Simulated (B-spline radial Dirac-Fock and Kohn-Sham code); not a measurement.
# Core and valence levels of Ds⁹⁺

System: the Ds⁹⁺ ion in the configuration 1s2 2s2 2p6 3s2 3p6 3d10 4s2 4p6 4d10 4f14 5s2 5p6 5d10 5f14 6s2 6p6 6d1 (predicted ground configuration); nuclear rms radius 6.0522 fm (A = 282).

Level of theory: multi-electron Dirac-Fock with separately optimised hole states, Breit and Lamb-shift corrections added in first order; an atomic code on a B-spline grid. Correlation and solid-state effects are left out. Energies are counted from the vacuum level.

All terms are in eV, carry their sign (relaxation lowers the binding energy) and add up to the binding energy; ⟨r⟩ is the mean radius of the orbital in the initial state.

```csv
subshell,−ε (Koopmans),relaxation,Breit,self-energy,vacuum polarisation,binding energy,⟨r⟩ (bohr)
K,183363.1,-124.33,-920.02,-746.52,252.09,181824.3,0.010
L1,37251.9,-72.43,-127.47,-141.01,47.86,36958.8,0.042
L2,36195.4,-80.28,-212.89,-29.18,11.16,35884.2,0.033
L3,26404.5,-68.76,-93.15,-12.59,-1.26,26228.8,0.046
M1,10125.1,-41.17,-27.43,-32.62,11.55,10035.4,0.110
M2,9624.3,-43.46,-45.64,-7.65,3.01,9530.6,0.102
M3,7250.4,-37.21,-18.73,-3.70,-0.41,7190.4,0.125
M4,6481.2,-41.74,-18.35,1.65,-0.46,6422.3,0.107
M5,6068.4,-39.94,-12.25,0.70,-0.41,6016.5,0.113
N1,3003.9,-19.77,-7.10,-9.24,3.30,2971.1,0.237
N2,2761.5,-20.24,-11.87,-2.01,0.85,2728.2,0.233
N3,2084.1,-16.95,-4.10,-0.94,-0.15,?,0.274
N4,1707.9,-17.66,-3.59,0.52,-0.15,1687.1,0.266
N5,1595.8,-16.81,-2.01,0.27,-0.14,1577.1,0.277
N6,1102.6,-18.42,-0.67,0.54,-0.12,1083.9,0.257
N7,1070.2,-17.96,0.05,0.42,-0.11,1052.6,0.262
O1,876.9,-7.71,-1.87,-2.64,0.95,865.6,0.474
O2,768.3,-7.50,-3.07,-0.51,0.23,757.4,0.483
O3,579.4,-5.64,-0.86,-0.21,-0.05,572.6,0.564
O4,419.3,-5.09,-0.62,0.17,-0.05,413.7,0.601
O5,391.6,-4.65,-0.24,0.10,-0.04,386.7,0.626
O6,201.1,-3.50,0.09,0.13,-0.03,197.8,0.730
O7,195.5,-3.31,0.22,0.11,-0.03,192.4,0.747
P1,261.9,-1.36,-0.44,-0.67,0.24,259.7,0.968
P2,220.0,-1.25,-0.68,-0.12,0.05,218.0,1.024
P3,176.4,-0.71,-0.16,-0.03,-0.02,175.5,1.209
"P4,5",125.7,-0.34,-0.05,0.03,-0.01,125.3,1.478
```

Problem. Which binding energy belongs in the row of N3?

Solution. 2061.9 eV, the sum of the terms in that row (to rounding).

For the deepest level, K (1s), the Breit terms make up -0.506 % of the binding energy, QED -0.272 % and orbital relaxation -0.068 %.

Spin-orbit splittings: 2p 9655.5 eV, 3p 2340.2 eV, 3d 405.8 eV, 4p 666.3 eV, 4d 110.0 eV, 4f 31.27 eV, 5p 184.8 eV, 5d 26.97 eV.

Going to the tabulated ground configuration of the next ion removes an electron from P4,5 (6d), computed at 125.3 eV. NIST lists 128 ± 2.2 eV as the ionisation energy of this species (theoretical), +2.68 eV from the computed value. Where a p, d or f shell is open in either ion the computed value averages over both j values and all terms, while the table refers to the lowest levels; that difference holds spin-orbit splitting (largest in heavy or highly charged ions), term energies where several electrons share open shells, and correlation, and it can reach 10 % or more.
